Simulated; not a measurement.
Compare A (`N=C(O)[SiH2][SeH]`) with its isomer B (`O[Si]1([SeH])CN1`).

Isolated molecules relaxed with PBE0-D4/def2-TZVP; ΔE leaves out vibrations. CBS: MP2 limit from def2 TZ/QZ plus the TZ coupled-cluster correction, frozen cores. DFT in def2-TZVPP. B3LYP here is the variant with VWN-RPA as its local correlation; programs differ in this. For Se outer-core shells are correlated without core-valence functions, which leaves a few kJ/mol of doubt a bond. Scalar relativity is left out up to krypton. Each species was taken in one conformer, which may not be the lowest.

(1) Which isomer does CCSD(T)/CBS put lower? Give the gap. (Best estimate.)

(2) Give E(B) − E(A) in kcal/mol with B3LYP, CCSD/def2-TZVPP, CCSD(T)/def2-TZVPP, r2SCAN-D4, PBE0-D4, ωB97M-V, B3LYP-D4. (Estimate.)

Largest T1 diagnostic: 0.012.

Results:

(1) Computed: B, by 27.5 kcal/mol.

(2) The calculation gave: B3LYP -23.1, CCSD/def2-TZVPP -26.2, CCSD(T)/def2-TZVPP -25.7, r2SCAN-D4 -26.7, PBE0-D4 -26.6, ωB97M-V -27.2, B3LYP-D4 -23.5. None reverses the order clearly.

From PBE to PBE0 (25 % exact exchange), in def2-TZVPP and without D4, E(B) − E(A) moves by −3.0 kcal/mol. In def2-TZVPP, CCSD(T) changes the Hartree–Fock value by −3.7 kcal/mol (the triples alone add +0.6 kcal/mol) and MP2 changes it by −7.6 kcal/mol.

Wall-clock times of runs on species here (10 atoms): PBE0-D4/def2-TZVPP single point (2 runs), 4.2 to 4.3 s each; B3LYP-D4/def2-TZVPP single point (2 runs), 6.5 to 7 s each; wB97M-V/def2-TZVPP single point (2 runs), 15 to 16 s each; CCSD(T)/def2-TZVPP single point (2 runs), 4.5 to 4.8 min each. They ran on 4 threads of Arm Neoverse V1. The hosts were shared with other jobs. The program was a development build.
